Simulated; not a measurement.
Reactions of CH6BFOSi (`BO[SiH](C)F`).

Calculated with an electronic-structure code (gas phase, PBE0-D4/def2-TZVP geometries, no zero-point term in ΔE). CCSD(T)/CBS adds triple-zeta CCSD(T) − MP2 to the extrapolated MP2 energy (def2 sets, frozen cores). This one scheme is used for every species. Triplets are unrestricted, without spin–orbit coupling. def2 core potentials past Kr. For Br, I, In outer-core shells are correlated without core-valence functions, which leaves a few kJ/mol of doubt a bond. Scalar relativity is left out up to krypton. One conformer a species, not always the lowest.

Question: Order these by ΔE at CCSD(T)/CBS, lowest first. (An estimate is asked.)
A. `BO[SiH](C)F` + H₂ → `BO[SiH2]C` + H–F
B. `BO[SiH](C)F` + `OC[SiH2]Br` → `BOC[SiH2]Br` + `C[SiH](O)F`
C. `BO[SiH](C)F` + CH₄ → `BO[SiH](C)C` + H–F
D. `BO[SiH](C)F` + `[OH][In]([Cl])[Br]` → `C[O][In]([Cl])[Br]` + `BO[SiH2]F`
E. `BO[SiH](C)F` + H₂O → `C[SiH](O)F` + `BO`
F. `BO[SiH](C)F` + `FC[SiH3]` → `C[SiH](F)CF` + `BO[SiH3]`
G. `BO[SiH](C)F` → `BO[SiH2]F` + `[CH2]` (triplet)
H. `BO[SiH](C)F` + HI → `BI` + `C[SiH](O)F`

Answer: B (-11.5 kJ/mol), E (-3.3 kJ/mol), F (+21.7 kJ/mol), H (+60.6 kJ/mol), D (+117.9 kJ/mol), A (+136.0 kJ/mol), C (+154.7 kJ/mol), G (+492.0 kJ/mol).

Largest T1 diagnostic: 0.014, for `BO`.

Wall times of runs on species here: PBE0-D4/def2-TZVP vibrational analysis (16 runs), 0.15 s to 2.2 min each. They ran on 2 to 4 threads of various AMD EPYC and Arm Neoverse processors (where recorded), plus one NVIDIA H100 GPU for one of the runs. Some shared hosts and GPUs; development build.
